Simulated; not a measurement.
Neutral einsteinium, configuration [Xe] 4f14 5d10 5f11 6s1 6p6 7s2 7p1 (not the ground configuration). Method: Dirac Kohn-Sham, PBE, spin-unpolarised, spherical densities, finite nucleus; open shells are shared between the two j in proportion to 2j + 1; Fermi nuclear charge, rms radius 5.85 fm (estimated from 0.836 A^(1/3) + 0.57 fm); computed with a radial shooting solver on a logarithmic mesh with Libxc functionals.

X-ray form factor f0, the Fourier transform of the density (f0(0) = 99):

sin(theta)/lambda (1/angstrom)  f0 (electrons)
0.05                                    97.192
0.1                                     93.277
0.15                                    88.807
0.2                                     84.184
0.25                                    79.531
0.3                                     74.988
0.4                                     66.717
0.5                                     59.811
0.6                                     54.115
0.8                                     45.303
1                                       38.787
1.25                                    32.570
1.5                                     27.557
2                                       20.034

Cost: the calculation behind this needed 0.3 s on one thread of Arm Neoverse N1. The host was shared with other jobs.
